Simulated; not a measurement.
Task: All-electron atom: the francium ion Fr2+ in [Hg] 6p5 (the NIST ground configuration). Calculated with a radial shooting solver on a logarithmic mesh with Libxc functionals: Dirac Kohn-Sham, PBE, spin-unpolarised, spherical densities, finite nucleus; open shells are shared between the two j in proportion to 2j + 1; Fermi nuclear charge, rms radius 5.6951 fm. Some entries of the table are withheld. Estimate them.

orbital     occ.  eigenvalue (eV)  <r> (bohr)  <1/r> (bohr^-1)
1s1/2          2        -101117.1     0.01481            111.3
2s1/2          2        -18494.44     0.06149            27.82
2p1/2          2        -17813.03     0.05011              (1)
2p3/2          4        -14904.28     0.05967              (2)
3s1/2          2        -4573.444         (3)            10.17
3p1/2          2        -4261.543      0.1506            10.09
3p3/2          4        -3601.544      0.1679            8.398
3d3/2          4        -3093.055      0.1453            8.300
3d5/2          6        -2955.500      0.1505            7.941
4s1/2          2        -1118.458      0.3501            4.345
4p1/2          2        -979.9374      0.3495            4.237
4p3/2          4        -812.9812      0.3849            3.654
4d3/2          4        -588.3122      0.3850            3.467
4d5/2          6        -557.2422      0.3960            3.341
4f5/2          6        -263.5693      0.3944            3.044
4f7/2          8        -255.9495      0.4001            2.996
5s1/2          2        -236.7161      0.7508              (4)
5p1/2          2        -185.7908      0.7892            1.758
5p3/2          4        -150.0183      0.8716            1.546
5d3/2          4              (5)       1.015            1.302
5d5/2          6              (6)       1.047            1.256
6s1/2          2         -43.6125       1.739           0.7536
6p1/2    1.66667         -30.4930       1.982           0.6534
6p3/2    3.33333         -25.4438       2.220           0.5742

Result: 
(1) 2p1/2 <1/r> (bohr^-1): 27.79
(2) 2p3/2 <1/r> (bohr^-1): 21.36
(3) 3s1/2 <r> (bohr): 0.1599
(4) 5s1/2 <1/r> (bohr^-1): 1.873
(5) 5d3/2 eigenvalue (eV): -76.3383
(6) 5d5/2 eigenvalue (eV): -71.3587

The run behind this took 0.17 s of wall time on one thread (processor not recorded).
